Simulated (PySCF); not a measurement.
Compound: C4H8NOSi2 (doublet state).
Numbering: `[O:1]=[CH:2][C:3]#[C:4][SiH2:5][NH:6][CH2:7][SiH2:8]` (hydrogens: H9 on C2; H10, H11 on Si5; H12 on N6; H13, H14 on C7; H15, H16 on Si8)

Structure used (GFN2-xTB), in Å, numbered top down from 1:
```
atom  x, y, z in Å
O1     3.0596   -1.0444    3.4818
C2     3.2972   -0.8255    2.3174
C3     2.3713   -0.9161    1.2430
C4     1.5986   -1.0138    0.3126
Si5    0.3502   -0.9851   -1.0630
N6    -0.6622    0.4066   -1.0093
C7    -1.6469    0.6735    0.0249
Si8   -3.1400    1.4942   -0.8147
H9     4.3091   -0.5154    1.9790
H10   -0.5282   -2.1447   -0.9012
H11    1.0559   -0.8905   -2.3393
H12   -0.3161    1.2581   -1.4242
H13   -1.9195   -0.2782    0.4810
H14   -1.2249    1.2973    0.8222
H15   -2.8404    2.8384   -1.2997
H16   -3.7713    0.6545   -1.8220
```

The hyperfine couplings belong to this conformer and change with its torsions.

Theory: PySCF, UKS B3LYP, pcH-1 on C H N O Si, non-relativistic, mean-field spin-orbit, GIAO. Isolated species at its GFN2-xTB geometry (one conformer only). A GFN2-xTB geometry isn't a minimum of the functional, and hyperfine couplings can be far from their values at a DFT geometry, by a factor of two or more for some ions and for spin on atoms past the first row. Stability of the SCF solution: not tested.

(1) What is the g tensor, term by term?

(2) What are the electron Larmor frequencies g μB B/h along the three axes at 330 mT?

(3) Average each term over the three axes. Which is largest in size?

(4) In a frozen sample, at which fields do the three g values resonate at 9.5, 34, 94 and 263 GHz (hyperfine left aside), and which band first spreads them over more than twice a line width of 0.3 mT?

## Answers

(1) 
```json
{"Δg (ppm)": "relativistic mass correction", "1": "-137", "2": "-137", "3": "-137"}
{"Δg (ppm)": "gauge correction", "1": "15", "2": "80", "3": "69"}
{"Δg (ppm)": "orbital Zeeman/spin–orbit", "1": "-33", "2": "483", "3": "2046"}
{"Δg (ppm)": "total", "1": "-155", "2": "426", "3": "1979"}
```

So g = 2.00216, 2.00275, 2.00430 and g_iso = 2.00307; the tensor is rhombic: the two nearest values differ by 27 % of g3 − g1. Axes: g3 points within 15° of the C7–Si8 bond.

(2) 9.2475, 9.2502, 9.2574 GHz for g1, g2 and g3, a range of 9.9 MHz.

(3) The orbital-Zeeman/spin–orbit term 832, the mass correction -137 and the gauge correction 55 ppm, for a total of 750 ppm. The orbital-Zeeman/spin–orbit term is the largest in size. The mass correction is the same along every axis, so the anisotropy comes from the other two: their spans along these axes are 65 (gauge) and 2080 ppm (orbital Zeeman/spin–orbit).

(4) 
```
band    GHz  B(g3) mT  B(g2) mT  B(g1) mT  spread mT
   X    9.5    338.65    338.91    339.01       0.36
   Q   34.0   1212.01   1212.95   1213.30       1.29
   W   94.0   3350.84   3353.44   3354.41       3.57
   J  263.0   9375.23   9382.50   9385.22       9.99
```

The spread grows in proportion to the frequency. Q band is the first where it exceeds 0.6 mT.

The largest Mulliken spin population is on Si8 (+0.97). The angles at Si8 add up to 338.9°, so it is pyramidal.

The HOMO–LUMO gaps are 2.95 eV among the α and 4.24 eV among the β orbitals.

The PySCF run behind this (16 atoms in its input) took 2.2 min (wall time) on one thread of Arm Neoverse V2, with a peak memory of 0.97 GiB. The host was shared with other jobs.
